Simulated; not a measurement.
Input (CCSD(T,full)/cc-pwCVTZ):
A basis named .json is the Basis Set Exchange file of that set.

Input:
```yaml
crystal:
  periodic: [false, false, false]
  atoms:
    - {symbol: C, position_ang: [-2.27768496, -0.34772585, -0.48406704]}
    - {symbol: O, position_ang: [-0.85449973, -0.16268489, -0.46731033]}
    - {symbol: C, position_ang: [-0.31255778, 0.04371677, 0.74406184]}
    - {symbol: O, position_ang: [-0.95215966, 0.07703735, 1.76904213]}
    - {symbol: C, position_ang: [1.14975849, 0.22876053, 0.71620496]}
    - {symbol: C, position_ang: [1.97671426, 0.21796843, -0.32280029]}
    - {symbol: F, position_ang: [1.60791027, 0.02782826, -1.58753276]}
    - {symbol: H, position_ang: [-2.53720289, -0.49887169, -1.52781268]}
    - {symbol: H, position_ang: [-2.78110505, 0.53227270, -0.08552718]}
    - {symbol: H, position_ang: [-2.55609744, -1.21616570, 0.11171981]}
    - {symbol: H, position_ang: [1.59325945, 0.39538965, 1.68732073]}
    - {symbol: H, position_ang: [3.04584860, 0.36578175, -0.23215702]}
basis:
  gaussian:
    orbitals: cc-pwCVTZ.json
magnetization: {spin_polarized: false}
correlation: {method: ccsd_t, frozen_orbitals: {C: 0, F: 0, H: 0, O: 0}}
```

End of the output:

```
integrals: 4.82 GiB planned
2209 factors; integrals over basis functions are off by at most 1.1e-3 eV
2.14 GiB of device memory are held for the factors and their scratch space
mean field: 2.35 GiB planned
mean field evaluation 1: about -10979.1748 eV, gradient 4.7e1 eV
mean field evaluation 2: about -10979.8740 eV, gradient 4.8e1 eV
mean field evaluation 4: about -10984.5289 eV, gradient 5.9e0 eV
mean field evaluation 8: about -10984.6499 eV, gradient 7.1e-1 eV
mean field evaluation 16: about -10984.6526 eV, gradient 1.1e-5 eV
mean field -10984.65262513 eV, -403.6785383086 hartree, gradient 2.0e-6 eV, S^2 0.000000; 0 other end points of the search recorded, 0 dependent functions left out
reference -10984.65262513 eV, -403.6785383086 hartree; 27, 27 occupied and 344, 344 virtual orbitals, 2209 factors
second order -46.77214594 eV of doubles, -0.00000000 eV of singles
coupled cluster: 35.37 GiB planned
cycle   1  -46.40808495 eV  change    3.6e-1 eV  update   1.5e-1
cycle   2  -47.41476505 eV  change    -1.0e0 eV  update   4.7e-2
cycle   3  -47.66272884 eV  change   -2.5e-1 eV  update   2.4e-2
cycle   4  -47.63197372 eV  change    3.1e-2 eV  update   6.5e-3
cycle   5  -47.62582190 eV  change    6.2e-3 eV  update   3.0e-3
cycle   6  -47.62895282 eV  change   -3.1e-3 eV  update   1.1e-3
cycle   7  -47.62891459 eV  change    3.8e-5 eV  update   3.9e-4
cycle   8  -47.62848832 eV  change    4.3e-4 eV  update   1.7e-4
cycle   9  -47.62851859 eV  change   -3.0e-5 eV  update   6.1e-5
cycle  10  -47.62859650 eV  change   -7.8e-5 eV  update   2.8e-5
cycle  11  -47.62855205 eV  change    4.4e-5 eV  update   1.2e-5
perturbative correction -1.73277513 eV, -0.0636783113 hartree
Total energy: -11034.01395231 eV, -405.4925336240 hartree
```
